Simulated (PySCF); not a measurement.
C3H6FOSi: g tensor and hyperfine couplings

Compound: C3H6FOSi (doublet state).
Atom-mapped SMILES: `[CH3:1][O:2][C:3]1[SiH2:4][C@H:5]1[F:6]` (hydrogens: H7, H8, H9 on C1; H10, H11 on Si4; H12 on C5)

Geometry (GFN2-xTB, Å), atoms numbered from 1 in this order:
```
atom  x, y, z in Å
C1    -1.941   -0.174    0.246
O2    -0.829   -0.323    1.107
C3     0.349    0.233    0.767
Si4    1.941   -0.597    0.248
C5     0.745    0.757   -0.539
F6    -0.026    0.604   -1.678
H7    -1.826   -0.788   -0.652
H8    -2.809   -0.509    0.810
H9    -2.074    0.869   -0.054
H10    3.135   -0.036    0.847
H11    2.156   -1.788   -0.561
H12    1.181    1.750   -0.568
```

The hyperfine couplings belong to this conformer and change with its torsions.

Method used: PySCF, UKS B3LYP, pcH-1 on C F H O Si, non-relativistic, mean-field spin-orbit, GIAO. One conformer (not necessarily the lowest) at the GFN2-xTB geometry, without solvent, vibrations or thermal averaging. Couplings are sensitive to structure, and on GFN2-xTB geometries they can be far from those on DFT ones. The SCF solution wasn't tested for stability.

- g1, g2, g3: 2.00287, 2.00339, 2.00658
- g_iso: 2.00428
- Form of g: close to axial: the two nearest values differ by 14 % of g3 − g1
- ⟨S²⟩: 0.7577 (exact 0.7500)
- α and β electrons: 28, 27
- HOMO–LUMO gap, α and β orbitals: 4.60, 4.87 eV
- Total energy: -582.37429 Eh

Hyperfine couplings atom by atom, in 10⁻⁴ cm⁻¹; T1 to T3 are the principal values of the dipolar part (1 × 10⁻⁴ cm⁻¹ = 2.998 MHz):

```
atom  isotope  a_iso  of which spin–orbit     T1     T2    T3  Mulliken spin population
  C1      13C   -0.4                  0.0   -0.5   -0.3   0.8                     -0.01
  O2      17O   -8.0                  0.0  -19.7    9.5  10.2                      0.13
  C3      13C   64.1                  0.0  -16.5  -14.7  31.1                      0.54
 Si4     29Si  -27.5                  0.1  -22.8   10.5  12.2                      0.31
  C5      13C   -5.4                  0.0   -1.8    0.6   1.2                     -0.03
  F6      19F   27.0                  0.1  -26.3  -11.1  37.4                      0.01
  H7       1H    6.5                  0.0   -0.9   -0.7   1.6                      0.02
  H8       1H   -0.4                  0.0   -0.9   -0.7   1.6                      0.00
  H9       1H    3.5                  0.0   -0.9   -0.8   1.8                      0.00
 H10       1H   -2.9                  0.0   -1.4   -0.4   1.8                     -0.01
 H11       1H    8.8                  0.0   -1.8    0.1   1.7                      0.01
 H12       1H   29.4                  0.0   -2.1   -0.3   2.4                      0.03
```

The largest Mulliken spin populations are on C3 (+0.54), Si4 (+0.31) and O2 (+0.13). The angles at C3 add up to 328.1°, so it is pyramidal.

C3, the radical centre as drawn in `CO[C]1[SiH2][C@H]1F`, holds a spin population of +0.54 out of 1.

Axes: g3 points within 7° of the Si4–H10 bond.

Under fast tumbling the dipolar parts average out, and these isotropic splittings remain: 1 × 1H (H12, I = 1/2, 2 lines) with 3.15 mT, 1 × 19F (F6, I = 1/2, 2 lines) with 2.88 mT, 1 × 1H (H11, I = 1/2, 2 lines) with 0.94 mT, 3 × 1H (H7/H8/H9, I = 1/2, 4 lines) with 0.34 mT and 1 × 1H (H10, I = 1/2, 2 lines) with 0.31 mT.

Nuclei that the bonding pattern makes equivalent are averaged, as if the motion that swaps them (rotation, inversion, ring flip) were fast. The three 1H nuclei of mean +9.5 MHz run from -1.3 to 19.4 MHz in the frozen geometry.

The 17O coupling of O2 (-23.9 MHz) shows only in satellite lines or after enrichment, since that isotope makes up about 0.038 % of natural oxygen.

The 29Si coupling of Si4 (-82.3 MHz) shows only in satellite lines or after enrichment, since that isotope makes up about 4.7 % of natural silicon.

The spin density at the nucleus, in bohr⁻³, is negative for C5 (-0.0143), H10 (-0.0019) and C1 (-0.0011), for instance. A restricted open-shell determinant has no negative spin density anywhere; here it arises because α and β orbitals differ (spin polarisation).

On one thread of an Arm Neoverse V1, shared host with 32 logical CPUs at a one-minute load of 20, this took 46 s (grids of density and orbitals included) and 0.77 GiB of memory at its peak.
